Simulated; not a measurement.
Reaction: C2H3B (SMILES C#CB) → C2H2B (SMILES [C]#CB, doublet) + H (doublet) (the C-H bond breaks)
Each species at its own B3LYP-D3(BJ)/def2-TZVP minimum.

Total energies in hartree. Open shells are spin-unrestricted; no spin-orbit coupling. Cores are frozen in correlated methods. No relativity. Where a partner has so few electrons that a lower coupled-cluster level is exact, that level stands in. The UHF reference of C2H2B (BC#[C], doublet) is spin-contaminated (<S^2> up to 0.03 over the pure value in the sets run).

| species | HF/cc-pVTZ | CCSD(T)/cc-pVTZ | HF/cc-pVQZ | CCSD(T)/cc-pVQZ | CCSDT(Q)/cc-pVTZ |
|---|---|---|---|---|---|
| 1: C2H3B (SMILES BC#C) | -102.12497 | -102.56758 | -102.13150 | -102.59558 | -102.56944 |
| 2: C2H2B (SMILES BC#[C], doublet) | -101.45202 | -101.84902 | -101.45832 | -101.87486 | -101.85320 |
| 3: H (doublet) | -0.49981 | -0.49981 | -0.49995 | -0.49995 | -0.49981 |

Q: Work out the bond dissociation energy (electronic) in kcal/mol: take Hartree-Fock from cc-pVQZ, extrapolate the CCSD(T) correlation energy as X^-3 (X = 3, 4), and add CCSDT(Q) - CCSD(T) in cc-pVTZ. 1 hartree = 627.51 kcal/mol.

A: 
Species 1: correlation (64·(-0.46408) - 27·(-0.44261))/37 = -0.47975; step -0.00186; E1 = -102.13150 + (-0.47975) + (-0.00186) = -102.61311
Species 2: correlation (64·(-0.41654) - 27·(-0.39700))/37 = -0.43080; step -0.00418; E2 = -101.45832 + (-0.43080) + (-0.00418) = -101.89330
Species 3: correlation (64·(0.00000) - 27·(0.00000))/37 = 0.00000; step +0.00000; E3 = -0.49995 + (0.00000) + (+0.00000) = -0.49995
-1·E1 +1·E2 +1·E3 = 0.21986 hartree = 138.0 kcal/mol.
